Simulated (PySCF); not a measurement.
# Telling isomers of C$_{5}$H$_{4}$ClNO apart by NMR

- GIAO PBE0/pcSseg-1 shieldings
- geometry from GFN2-xTB
- program: PySCF
- relativity neglected, rapidly exchanging positions averaged, one computed conformer, isolated molecule

Shifts are taken against calculated references (same method and geometry level): TMS for $^{1}$H and $^{13}$C. Where no couplings were computed, multiplicities follow the n + 1 count of equivalent neighbours, and m marks all less simple cases (inequivalent or close neighbours, rings, F or P nearby). Acid and N–H amide carbonyl carbons lie up to 10 ppm further downfield in solution (hydrogen bonding). Shifts are as computed. Against solution values, carbons near 30 ppm lie about +3 ppm off and those near 130 ppm about +5 ppm; carbons on Cl a further +6 ppm. Of 1211 compounds with measured shifts, 218 miss one by over three times the rms of a fit or turn the order of signals round; such compounds aren't used in these exercises. Groups on amide-type nitrogens are kept apart (slow C–N rotation). Carbons bonded to Cl come out too deshielded. OH and NH positions are gas-phase values without hydrogen bonding to other molecules.

(1) Tabulate the signals of `Oc1ccnc(Cl)c1`, `[O-][n+]1ccc(Cl)cc1`, `C#C/C(Cl)=C\C(N)=O`, `Oc1cccc(Cl)n1` and their relative energies.

(2) What is the quickest way to tell [O-][n+]1ccc(Cl)cc1 from C#C/C(Cl)=C\C(N)=O?

(3) What is the quickest way to tell Oc1ccnc(Cl)c1 from Oc1cccc(Cl)n1?

(4) What is the quickest way to tell Oc1ccnc(Cl)c1 from [O-][n+]1ccc(Cl)cc1?

Results:

(1) 
| SMILES | carbon types | δC | δH | E rel. (kcal/mol) |
| --- | --- | --- | --- | --- |
| Oc1ccnc(Cl)c1 | 2×C 3×CH | 171.0, 164.8, 155.5, 115.8, 112.0 | 8.43 (d, 1H), 7.02 (s, 1H), 6.34 (d, 1H), 4.73 (br s, 1H) | 8.0 |
| [O-][n+]1ccc(Cl)cc1 | 1×C 4×CH | 144.9, 135.9, 133.6 | 8.22 (d, 2H), 7.27 (d, 2H) | 49.0 |
| C#C/C(Cl)=C\C(N)=O | 3×C 2×CH | 163.3, 140.6, 134.5, 108.7, 82.9 | 6.18 (s, 1H), 4.69 (br, 1H), 4.49 (br, 1H), 3.88 (s, 1H) | 57.6 |
| Oc1cccc(Cl)n1 | 2×C 3×CH | 168.5, 160.9, 147.3, 121.2, 109.4 | 7.84 (m, 1H), 6.97 (d, 1H), 6.70 (d, 1H), 5.72 (br s, 1H) | 0.0 |

Energies are electronic energies at PBE0/pcSseg-1 on these geometries, without zero-point or thermal terms, each for the one conformer computed, which needn't be the lowest.

(2) Count the carbon signals: 3 against 5. The first has an aromatic CH next to a ring nitrogen at 144.9 ppm, the second an alkyne carbon (C) at 82.9 ppm. Their most deshielded carbons lie at 144.9 and 163.3 ppm. In the proton spectra the most deshielded non-exchanging signals are 8.22 (d, 2H) and 6.18 (s, 1H).

(3) Both give the same number of carbon signals, with the same numbers of each carbon type, so the positions decide. The first has an aromatic CH next to a ring nitrogen at 155.5 ppm, the second an aromatic CH at 147.3 ppm. Their most deshielded carbons lie at 171.0 and 168.5 ppm. In the proton spectra the most deshielded non-exchanging signals are 8.43 (d, 1H) and 7.84 (m, 1H).

(4) Count the carbon signals: 5 against 3. The first has an aromatic carbon bearing oxygen (C) at 171.0 ppm, the second an aromatic carbon bearing chlorine (C) at 135.9 ppm. Their most deshielded carbons lie at 171.0 and 144.9 ppm.

Time and hardware: 4 timed runs behind this (PBE0/pcSseg-1 NMR shielding; inputs of 12 atoms) took 14 to 35 s of wall time each, on one thread of various Arm Neoverse processors (where recorded). Some hosts were shared, so the times are rough.
